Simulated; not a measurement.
C24H15F5O3S2⁻, that is triphenylsulfonium pentafluorobenzenesulfonate with one electron more. Total charge -1; doublet. Geometry PBE-D4/def2-SVP, that of the neutral singlet; atoms count from 1.

Cartesian coordinates in Å:
```
O -1.227 2.116 -0.874
S -2.081 0.913 -1.133
O -2.369 0.620 -2.559
O -1.646 -0.303 -0.334
C -3.695 1.336 -0.353
C -4.920 1.312 -1.043
F -5.014 0.978 -2.329
C -6.122 1.650 -0.391
F -7.280 1.627 -1.061
C -6.113 2.006 0.965
F -7.252 2.324 1.585
C -4.897 2.032 1.669
F -4.885 2.373 2.964
C -3.709 1.695 1.006
F -2.578 1.731 1.724
C 4.452 -3.951 -0.249
C 3.168 -4.467 -0.472
C 2.052 -3.616 -0.423
C 2.240 -2.252 -0.150
S 0.714 -1.257 -0.159
C 0.860 -0.379 1.419
C 0.324 0.911 1.545
C 0.358 1.514 2.811
C 0.894 0.840 3.919
C 1.409 -0.457 3.770
C 1.393 -1.081 2.514
C 1.099 -0.052 -1.437
C 1.962 1.033 -1.222
C 2.182 1.926 -2.277
C 1.548 1.729 -3.515
C 0.685 0.642 -3.704
C 0.451 -0.264 -2.661
C 3.522 -1.724 0.077
C 4.628 -2.583 0.026
H 5.327 -4.618 -0.289
H 3.028 -5.537 -0.686
H 1.037 -4.007 -0.596
H -0.134 1.438 0.687
H -0.066 2.523 2.924
H 0.906 1.325 4.907
H 1.823 -0.996 4.635
H 1.792 -2.099 2.399
H 2.419 1.209 -0.238
H 2.840 2.794 -2.122
H 1.710 2.449 -4.331
H 0.150 0.512 -4.655
H -0.279 -1.075 -2.777
H 3.658 -0.657 0.296
H 5.636 -2.180 0.202
```

Single mean-field runs in def2-SVP are fitted with def2-universal-jkfit. The highest occupied level of the charge -1 doublet lies above zero (up to 0.54 eV). By energy differences its removal costs 0.77 eV (vertical, to the charge 0 singlet, at PBE0-D4/def2-SVP); self-interaction error and the lack of diffuse functions both raise the level. In the doublet geometry the species has come apart into loosely held pieces.

(1) Estimate the Mulliken populations of the heavy atoms from the PBE0/def2-SVP orbitals of the program.

(2) Where does the spin sit?

(3) And the Mayer bond orders between bonded heavy atoms (over 0.3)?

Answers

(1) 
```csv
atom,charge (e),spin (α − β)
O1,-0.53,0.00
S2,1.06,0.00
O3,-0.52,0.00
O4,-0.57,0.00
C5,-0.23,0.00
C6,0.21,0.00
F7,-0.17,0.00
C8,0.14,0.00
F9,-0.20,0.00
C10,0.16,0.00
F11,-0.20,0.00
C12,0.15,0.00
F13,-0.20,0.00
C14,0.25,0.00
F15,-0.17,0.00
C16,-0.07,0.30
C17,-0.06,0.00
C18,0.02,0.06
C19,-0.20,0.15
S20,0.29,0.11
C21,-0.10,0.06
C22,0.02,0.00
C23,-0.04,0.00
C24,-0.01,0.00
C25,-0.05,0.00
C26,0.03,0.00
C27,-0.16,0.05
C28,0.03,0.11
C29,-0.03,-0.06
C30,-0.02,0.12
C31,-0.02,-0.01
C32,0.07,0.04
C33,0.00,0.24
C34,-0.03,-0.13
```
Mulliken values and Mayer orders depend strongly on the basis.

(2) Summed by element: O 0.00, S 0.11, C 0.92, F 0.00, H -0.03, of 1 unpaired in all. Largest on single atoms: C16 0.30, C33 0.24, C19 0.15.

(3) O1–S2 1.53 (1.50 Å); S2–O3 1.63 (1.48 Å); S2–O4 1.47 (1.52 Å); S2–C5 0.71 (1.84 Å); C5–C6 1.42 (1.41 Å); C5–C14 1.34 (1.41 Å); C6–F7 1.12 (1.33 Å); C6–C8 1.28 (1.41 Å); C8–F9 1.10 (1.34 Å); C8–C10 1.29 (1.40 Å); C10–F11 1.10 (1.34 Å); C10–C12 1.26 (1.40 Å); C12–F13 1.10 (1.34 Å); C12–C14 1.31 (1.40 Å); C14–F15 1.11 (1.34 Å); C16–C17 1.27 (1.40 Å); C16–C34 1.35 (1.41 Å); C17–C18 1.50 (1.40 Å); C18–C19 1.29 (1.40 Å); C19–S20 1.01 (1.82 Å); C19–C33 1.21 (1.41 Å); S20–C21 0.81 (1.81 Å); S20–C27 0.94 (1.80 Å); C21–C22 1.40 (1.40 Å); C21–C26 1.39 (1.41 Å); C22–C23 1.41 (1.40 Å); C23–C24 1.38 (1.40 Å); C24–C25 1.38 (1.40 Å); C25–C26 1.41 (1.40 Å); C27–C28 1.34 (1.40 Å); C27–C32 1.35 (1.40 Å); C28–C29 1.43 (1.40 Å); C29–C30 1.38 (1.40 Å); C30–C31 1.35 (1.40 Å); C31–C32 1.45 (1.40 Å); C33–C34 1.46 (1.40 Å).
